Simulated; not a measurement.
AlH5O (SMILES O.[AlH3]) moved off its minimum; all values from the program, cores frozen in correlated methods.
(charge 0, multiplicity 1)
```xyz
7

Al    -0.6647     0.2898    -0.1136
H     -1.2874     0.5975     1.3493
H     -0.1769     1.5439    -0.9642
H     -1.3122    -0.9195    -0.8633
O      1.0463    -0.5571     0.2385
H      1.8079    -0.0142    -0.0765
H      1.2130    -1.3866    -0.0506
```

Problem. Give the forces (eV/Å), the total energy and the dipole at CCSD(T)/cc-pV(T+d)Z.

Solution. 
```csv
atom,Fx,Fy,Fz
Al1,-0.865,0.476,0.457
H2,0.244,-0.041,-0.255
H3,0.170,0.015,-0.030
H4,-0.159,-0.364,-0.297
O5,0.938,4.710,1.092
H6,-0.870,-0.469,0.459
H7,0.542,-4.327,-1.426
```
Energy -320.1243 hartree, dipole 5.33 D.
